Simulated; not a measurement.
Compare A (`CC(Cl)BN`) with its isomer B (`CB(N)CCl`).

Gas-phase electronic energies from the program, PBE0-D4/def2-TZVP geometries. CBS: MP2 limit from def2 TZ/QZ plus the TZ coupled-cluster correction, frozen cores. DFT in def2-TZVPP. B3LYP here is the variant with VWN-RPA as its local correlation; programs differ in this. Each species was taken in one conformer, which may not be the lowest.

(1) Which isomer does CCSD(T)/CBS put lower? Give the gap. (An estimate is asked.)

(2) Give E(B) − E(A) in kJ/mol with ωB97M-V, B2PLYP, MP2/def2-TZVPP, B3LYP-D4, B3LYP, HF/def2-TZVPP, PBE0-D4. (Estimate.)

Largest T1 diagnostic: 0.011.

Results:

(1) The program gave: B, by 37.2 kJ/mol.

(2) The program gave: ωB97M-V -38.9, B2PLYP -37.4, MP2/def2-TZVPP -36.2, B3LYP-D4 -38.3, B3LYP -38.3, HF/def2-TZVPP -36.6, PBE0-D4 -39.4. None reverses the order clearly.

Wall time of a run on species here: PBE0-D4/def2-TZVP vibrational analysis, 2.8 min. It ran on 4 threads (processor not recorded). Development build of the program.
